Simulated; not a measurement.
The astatine anion At- inside a hard spherical wall (all orbitals vanish at R), configuration held at [Rn] and not refilled when levels cross. Calculated with a radial shooting solver on a logarithmic mesh with Libxc functionals: scalar-relativistic Kohn-Sham, PBEsol, spin-polarised, spherical densities, finite nucleus; Fermi nuclear charge, rms radius 5.5391 fm. Eigenvalues in eV for spin up, with the zero of energy where the potential of the charges vanishes at infinity; a dash marks a level that is unbound or too diffuse for the functional's potential to be trusted. A positive occupied level is held by the wall or, in an anion where self-interaction has pushed it up, behind a barrier. The pressure on the wall is -dE/dV.

\begin{tabular}{lrrrrrrrrr}
R (bohr) & E (hartree) & kinetic (hartree) & e(5p) & e(5d) & e(6s) & e(6p) & e(7s, empty) & e(6d, empty) & pressure (GPa) \\ \hline
12 & -22854.1318 & 26088.065 & -109.31 & -32.141 & -12.166 & -0.010 & 3.504 & 5.196 & 0.00442 \\
10 & -22854.1304 & 26088.075 & -109.20 & -32.028 & -12.062 & 0.082 & 4.255 & 6.333 & 0.0359 \\
5 & -22853.8742 & 26089.345 & -104.15 & -27.084 & -7.937 & 4.360 & 18.265 & 16.811 & 28.9 \\
4 & -22853.2111 & 26092.220 & -97.957 & -21.172 & -2.936 & 10.515 & 36.347 & 27.564 & 183 \\
3 & -22850.0442 & 26104.761 & -82.556 & -6.857 & 12.046 & 30.269 & 90.580 & 58.734 & 1760 \\
1.5 & -22754.2071 & 26417.075 & 53.735 & 142.23 & 289.17 & 360.94 & 761.49 & 453.58 & 291000 \\
\end{tabular}

Time and hardware: 6 timed runs behind this took 0.26 to 0.29 s of wall time each (median 0.27 s), on one thread of Arm Neoverse V2. The hosts were shared with other jobs.
